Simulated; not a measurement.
Values are calculated unless marked as measured or tabulated.
Neutral flerovium, 114 electrons, occupied as [Rn] 5f14 6d10 7s2 7p1.5 6f0.5 (fractional occupations, a model configuration).

Code: a radial shooting solver on a logarithmic mesh with Libxc functionals. Model: Dirac Kohn-Sham, PBE, spin-unpolarised, spherical densities, point nucleus; open shells are shared between the two j in proportion to 2j + 1.

Energy parts (eV):
part                       energy
total                 -1359516.22
kinetic                2048098.59
electron-nucleus      -3867100.00
Hartree                 479454.04
exchange-correlation    -19968.85

Orbitals (lengths in bohr, moments of r in powers of bohr):
orbital,occ.,eigenvalue (eV),<r^2>,<r>,small-component weight
1s1/2,2,-202979.3,0.0001293,0.009360,2.20e-01
2s1/2,2,-41642.44,0.001835,0.03848,5.45e-02
2p1/2,2,-40317.18,0.001181,0.02983,5.46e-02
2p3/2,4,-28209.60,0.002336,0.04370,4.03e-02
3s1/2,2,-11195.34,0.01225,0.1026,1.91e-02
3p1/2,2,-10617.73,0.01074,0.09506,1.90e-02
3p3/2,4,-7677.835,0.01675,0.1198,1.48e-02
3d3/2,4,-6891.543,0.01223,0.1020,1.47e-02
3d5/2,6,-6406.143,0.01373,0.1086,1.38e-02
4s1/2,2,-3228.592,0.05522,0.2206,7.46e-03
4p1/2,2,-2958.265,0.05376,0.2167,7.34e-03
4p3/2,4,-2115.682,0.07784,0.2616,5.71e-03
4d3/2,4,-1731.753,0.07362,0.2528,5.47e-03
4d5/2,6,-1599.840,0.08034,0.2644,5.15e-03
4f5/2,6,-1096.701,0.06835,0.2435,4.79e-03
4f7/2,8,-1057.670,0.07128,0.2489,4.66e-03
5s1/2,2,-855.8771,0.2125,0.4355,2.85e-03
5p1/2,2,-736.9481,0.2210,0.4432,2.73e-03
5p3/2,4,-492.7957,0.3158,0.5304,2.06e-03
5d3/2,4,-330.1728,0.3535,0.5586,1.82e-03
5d5/2,6,-296.4122,0.3859,0.5839,1.69e-03
6s1/2,2,-165.8400,0.8642,0.8808,8.76e-04
6p1/2,2,-122.6581,0.9856,0.9389,7.71e-04
5f5/2,6,-103.5739,0.5157,0.6670,1.26e-03
5f7/2,8,-96.2165,0.5406,0.6828,1.21e-03
6p3/2,4,-69.6400,1.526,1.168,5.08e-04
6d3/2,4,-22.3379,2.530,1.486,3.11e-04
7s1/2,2,-18.3691,5.160,2.142,1.49e-04
6d5/2,6,-18.0229,2.938,1.598,2.69e-04
7p1/2,0.5,-9.2738,7.893,2.628,9.48e-05
7p3/2,1,-4.6898,15.58,3.681,4.43e-05
6f5/2,0.214286,-0.2827,761.0,26.74,3.58e-07
6f7/2,0.285714,-0.2827,761.0,26.74,3.58e-07

The highest occupied level is 6f7/2 at -0.283 eV. Summed over all electrons, <r^2> = 463.7 bohr^2, which gives a Langevin (diamagnetic) susceptibility term of -367 x 10^-6 cm^3/mol. The density falls to 0.001 e/bohr^3 at r = 4.53 bohr.

Empty levels of this run are not shown, since the potential may be unsettled where no density lies.

The run behind this took 0.86 s on one thread (processor not recorded).
